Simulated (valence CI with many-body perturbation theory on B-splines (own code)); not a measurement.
**E1 line list for Es LXXXVII**

Method: valence CI with perturbative core correlation (CI+MBPT): three valence electrons over a frozen Dirac-Fock core [Ne], a basis of 11 s, 11 p, 9 d, 7 f, 5 g, 2 h, 1 i functions for each j, with the one-electron correlation potential Σ1 (screened to all orders), the two-electron term Σ2, the three-electron term Σ3, Breit, model QED; selected single and double excitations, second order for the rest (own B-spline code, finite nucleus).

The last digits are not significant, and no measured levels were compared; by estimate large intervals hold to a few tenths of a per cent, small ones and those within an open d or f shell to about a per cent.

Lines 51 to 100 of 274 in falling wavelength, among levels below 327.09 Ry, chosen from the strongest by gf and those to the six lowest levels. Wavelengths and rates use the calculated energies. Electric multipoles are in the length gauge, E1 and E2 with the static RPA response of the core. Weak lines are less certain than strong ones. Lines between different terms over intervals too small for the method are left out, as are lines whose strength nearly cancels. The highest levels of a list are the least certain.

Levels are named by their leading jj configuration (3d3/2^4 stands for four electrons in 3d with j = 3/2), which in mixed levels can hold well under half, so a name can repeat and another be missing. Letters in brackets count levels of one name in rising energy.

| λ vac (Å) | Upper | Lower | A (s⁻¹) | log gf | Branch % |
| --- | --- | --- | --- | --- | --- |
| 31.46 | (3s 3p1/2 3d3/2) J=3/2 [b] | (3s 3p1/2 3p3/2) J=3/2 [a] | 1.65e+08 | -4.01 | 0.0 |
| 22.04 | (3s 3p1/2 3d5/2) J=5/2 [b] | (3s^2 3d3/2) J=3/2 | 1.88e+11 | -1.09 | 14.9 |
| 21.43 | (3p1/2^2 3d5/2) J=5/2 | (3s 3p1/2 3d3/2) J=3/2 [b] | 1.59e+11 | -1.18 | 11.7 |
| 21.30 | (3p1/2 3p3/2 3d5/2) J=9/2 | (3s 3p3/2 3d3/2) J=7/2 | 1.26e+11 | -1.07 | 1.3 |
| 21.24 | (3s 3p3/2 3d5/2) J=3/2 [a] | (3s 3p3/2^2) J=3/2 | 4.44e+11 | -0.92 | 7.5 |
| 21.07 | (3p1/2 3p3/2 3d5/2) J=5/2 [a] | (3s 3p3/2 3d3/2) J=5/2 [b] | 1.19e+11 | -1.32 | 0.9 |
| 20.82 | (3s 3p1/2 3d5/2) J=5/2 [a] | (3s 3p1/2 3p3/2) J=3/2 [b] | 6.84e+08 | -3.57 | 0.1 |
| 20.43 | (3s 3d3/2 3d5/2) J=3/2 [b] | (3s 3p3/2 3d3/2) J=1/2 [b] | 4.60e+11 | -0.94 | 0.8 |
| 20.41 | (3s 3d3/2 3d5/2) J=7/2 [b] | (3s 3p3/2 3d3/2) J=5/2 [c] | 1.08e+12 | -0.27 | 2.4 |
| 20.39 | (3s 3d3/2 3d5/2) J=5/2 [b] | (3s 3p3/2 3d3/2) J=5/2 [c] | 4.03e+11 | -0.82 | 0.7 |
| 20.15 | (3s 3p1/2 3d5/2) J=3/2 | (3s 3p1/2 3p3/2) J=1/2 | 9.76e+11 | -0.62 | 36.9 |
| 20.08 | (3s 3p1/2 3d5/2) J=5/2 [a] | (3s 3p1/2 3p3/2) J=5/2 | 3.84e+10 | -1.86 | 2.9 |
| 20.05 | (3p1/2 3p3/2 3d5/2) J=3/2 [a] | (3p1/2 3p3/2^2) J=3/2 | 5.78e+11 | -0.86 | 2.8 |
| 20.02 | (3s 3d3/2 3d5/2) J=1/2 | (3s 3p3/2 3d3/2) J=1/2 [b] | 1.12e+12 | -0.87 | 1.9 |
| 19.89 | (3s 3d3/2 3d5/2) J=5/2 [a] | (3s 3p3/2 3d3/2) J=5/2 [b] | 1.38e+11 | -1.31 | 0.4 |
| 19.88 | (3s 3d3/2 3d5/2) J=5/2 [b] | (3s 3p3/2 3d3/2) J=3/2 [b] | 6.86e+11 | -0.61 | 1.3 |
| 19.88 | (3p1/2 3p3/2 3d5/2) J=5/2 [b] | (3s 3p3/2 3d3/2) J=3/2 [a] | 2.05e+11 | -1.14 | 0.7 |
| 19.79 | (3p1/2 3p3/2 3d5/2) J=1/2 | (3p1/2 3p3/2^2) J=1/2 | 1.00e+12 | -0.93 | 13.4 |
| 19.77 | (3s 3p3/2 3d5/2) J=1/2 | (3s 3p3/2^2) J=1/2 | 1.45e+12 | -0.77 | 48.2 |
| 19.64 | (3s 3p3/2 3d5/2) J=5/2 [a] | (3s 3p3/2^2) J=5/2 | 9.99e+11 | -0.46 | 13.3 |
| 19.57 | (3s 3d3/2 3d5/2) J=7/2 [a] | (3s 3p3/2 3d3/2) J=5/2 [b] | 1.44e+12 | -0.18 | 4.0 |
| 19.57 | (3s 3p1/2 3d5/2) J=5/2 [b] | (3s 3p1/2 3p3/2) J=3/2 [b] | 7.49e+11 | -0.59 | 59.4 |
| 19.56 | (3s 3p3/2 3d5/2) J=3/2 [b] | (3s 3p3/2^2) J=3/2 | 2.20e+11 | -1.30 | 0.5 |
| 19.53 | (3s 3d3/2 3d5/2) J=3/2 [b] | (3s 3p3/2 3d3/2) J=3/2 [b] | 6.15e+11 | -0.85 | 1.1 |
| 19.53 | (3p1/2 3p3/2 3d5/2) J=3/2 [b] | (3p1/2 3p3/2^2) J=1/2 | 6.99e+11 | -0.80 | 2.7 |
| 19.48 | (3s 3p3/2 3d5/2) J=5/2 [b] | (3s 3p3/2^2) J=3/2 | 2.18e+12 | -0.13 | 5.1 |
| 19.46 | (3p1/2 3p3/2 3d5/2) J=5/2 [a] | (3s 3p3/2 3d3/2) J=5/2 [a] | 6.55e+11 | -0.65 | 4.8 |
| 19.44 | (3s 3p1/2 3d5/2) J=3/2 | (3s 3p1/2 3p3/2) J=3/2 [b] | 2.43e+11 | -1.26 | 9.2 |
| 19.44 | (3s 3d3/2 3d5/2) J=5/2 [a] | (3s 3p3/2 3d3/2) J=3/2 [a] | 1.08e+12 | -0.44 | 3.5 |
| 19.40 | (3s 3d3/2 3d5/2) J=3/2 [a] | (3p1/2 3p3/2^2) J=1/2 | 2.93e+11 | -1.18 | 1.1 |
| 19.39 | (3s^2 3d5/2) J=5/2 | (3s^2 3p3/2) J=3/2 | 1.39e+12 | -0.33 | 100.0 |
| 19.36 | (3s 3p1/2 3d5/2) J=7/2 | (3s 3p1/2 3p3/2) J=5/2 | 1.11e+12 | -0.30 | 95.6 |
| 19.35 | (3p1/2^2 3d5/2) J=5/2 | (3p1/2^2 3p3/2) J=3/2 | 7.55e+11 | -0.59 | 55.4 |
| 19.31 | (3s 3p3/2 3d5/2) J=7/2 [a] | (3s 3p3/2^2) J=5/2 | 1.55e+12 | -0.16 | 55.6 |
| 19.30 | (3p1/2 3p3/2 3d5/2) J=5/2 [b] | (3p1/2 3p3/2^2) J=3/2 | 1.70e+12 | -0.25 | 6.1 |
| 19.24 | (3s 3p3/2 3d5/2) J=3/2 [b] | (3s 3p3/2^2) J=1/2 | 1.09e+12 | -0.62 | 2.4 |
| 19.22 | (3s 3p1/2 3d5/2) J=5/2 [a] | (3s 3p1/2 3p3/2) J=3/2 [a] | 1.27e+12 | -0.37 | 95.5 |
| 19.17 | (3p1/2 3p3/2 3d5/2) J=3/2 [b] | (3s 3p3/2 3d3/2) J=1/2 [a] | 2.37e+11 | -1.28 | 0.9 |
| 19.13 | (3s 3d3/2 3d5/2) J=3/2 [a] | (3s 3p3/2 3d3/2) J=3/2 [a] | 2.66e+11 | -1.23 | 1.0 |
| 19.13 | (3p1/2 3p3/2 3d5/2) J=7/2 [b] | (3s 3p3/2 3d3/2) J=5/2 [a] | 1.45e+12 | -0.20 | 10.4 |
| 19.09 | (3s 3p3/2 3d5/2) J=3/2 [a] | (3s 3p3/2^2) J=5/2 | 2.47e+11 | -1.27 | 4.2 |
| 19.05 | (3s 3d3/2 3d5/2) J=3/2 [a] | (3s 3p3/2 3d3/2) J=1/2 [a] | 7.56e+11 | -0.78 | 2.7 |
| 18.92 | (3s 3p1/2 3d5/2) J=5/2 [b] | (3s 3p1/2 3p3/2) J=5/2 | 2.58e+11 | -1.08 | 20.5 |
| 18.80 | (3s 3d3/2 3d5/2) J=9/2 | (3s 3p3/2 3d3/2) J=7/2 | 1.28e+12 | -0.17 | 2.7 |
| 18.80 | (3s 3p1/2 3d5/2) J=3/2 | (3s 3p1/2 3p3/2) J=5/2 | 3.56e+10 | -2.12 | 1.3 |
| 18.69 | (3s 3d3/2 3d5/2) J=5/2 [b] | (3s 3p3/2 3d3/2) J=5/2 [b] | 2.00e+11 | -1.20 | 0.4 |
| 18.52 | (3s 3d3/2 3d5/2) J=7/2 [b] | (3s 3p3/2 3d3/2) J=7/2 | 2.28e+11 | -1.03 | 0.5 |
| 18.43 | (3s 3p3/2 3d5/2) J=7/2 [b] | (3s 3p3/2^2) J=5/2 | 6.99e+11 | -0.55 | 1.6 |
| 18.15 | (3s 3p1/2 3d5/2) J=5/2 [b] | (3s 3p1/2 3p3/2) J=3/2 [a] | 5.59e+09 | -2.78 | 0.4 |
| 18.04 | (3s 3p1/2 3d5/2) J=3/2 | (3s 3p1/2 3p3/2) J=3/2 [a] | 1.19e+11 | -1.63 | 4.5 |

(1) How does gf follow from A for the line at 20.82 Å?

## Answers

(1) gf = 1.4992 × (2J+1)_upper × A / σ², with σ = 4802931 cm⁻¹ and 2J+1 = 6: gf = 0.000267.

The run behind this took 95 s of wall time on one thread of AMD EPYC 7B13 (Zen 3). The host was shared with other jobs.
